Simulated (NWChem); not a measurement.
System: C₂H₅Ag; SMILES of its parts C=C.[AgH]

```xyz
8

Ag     0.0000     0.0000     0.5469
H      0.0000     0.0000     2.1866
C      0.0000    -0.6761    -1.7295
C      0.0000     0.6761    -1.7295
H      0.9318    -1.2476    -1.7843
H     -0.9318    -1.2476    -1.7843
H     -0.9318     1.2476    -1.7843
H      0.9318     1.2476    -1.7843
```
Atoms are numbered in this order, from 1.

Computed with NWChem. Geometry: optimised at PBE0/def2-SVP. def2 effective core potentials on Ag; no spin-orbit coupling.

**Question.** What does the run give for PW91/def2-SVP? Quantities: highest occupied level (eV); orbital gap (eV); dipole (D).

**Answer.** 
| Property | Value |
|---|---|
| highest occupied level (eV) | -5.37 |
| orbital gap (eV) | 2.82 |
| dipole (D) | 4.58 |
